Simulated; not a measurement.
Reactions of `O[Si]1(Cl)CO1`.

Computed with an electronic-structure code on PBE0-D4/def2-TZVP structures; ΔE is electronic, products minus reactants. CBS: MP2 limit from def2 TZ/QZ plus the TZ coupled-cluster correction, frozen cores. This one scheme is used for every species. Elements past krypton have def2 core potentials. For Sn outer-core shells are correlated without core-valence functions, which leaves a few kJ/mol of doubt a bond. One conformer a species, not always the lowest.

(1) Order these by ΔE at CCSD(T)/CBS, lowest first. (Best estimate.)
A. `O[Si]1(Cl)CO1` + `[SiH3]O[SiH](S)Cl` → `[SiH3]O[Si]1(Cl)CO1` + `O[SiH](S)Cl`
B. `O[Si]1(Cl)CO1` + `[AlH2][NH][AlH2]` → `[AlH2][NH][Si]1(Cl)CO1` + `[OH][AlH2]`
C. `O[Si]1(Cl)CO1` + `[OH][Al]([SH])[SH]` → `O[Si]1(O)CO1` + `[SH][Al]([SH])[Cl]`
D. `O[Si]1(Cl)CO1` + `F[SiH](S)S` → `F[Si]1(Cl)CO1` + `O[SiH](S)S`
E. `O[Si]1(Cl)CO1` + `BCO[SiH3]` → `O[Si]1(O[SiH3])CO1` + `BCCl`
F. `O[Si]1(Cl)CO1` + acetylene → `Cl[SiH]1CO1` + `C#CO`
G. `O[Si]1(Cl)CO1` + `[SnH3][SnH3]` → `O[Si]1([SnH3])CO1` + `[Cl][SnH3]`

Largest T1 diagnostic: 0.014, for `O[Si]1([SnH3])CO1`.

Results:

(1) E (-61.7 kJ/mol), C (-41.6 kJ/mol), B (-17.8 kJ/mol), A (-0.3 kJ/mol), D (+7.9 kJ/mol), G (+57.1 kJ/mol), F (+208.4 kJ/mol).

Wall-clock times of runs on species here: PBE0-D4/def2-TZVP vibrational analysis (18 runs), 6 s to 3 min each. They ran on 2 to 4 threads of various AMD EPYC, Arm Neoverse and Intel Xeon processors (where recorded). Some shared hosts; development build.
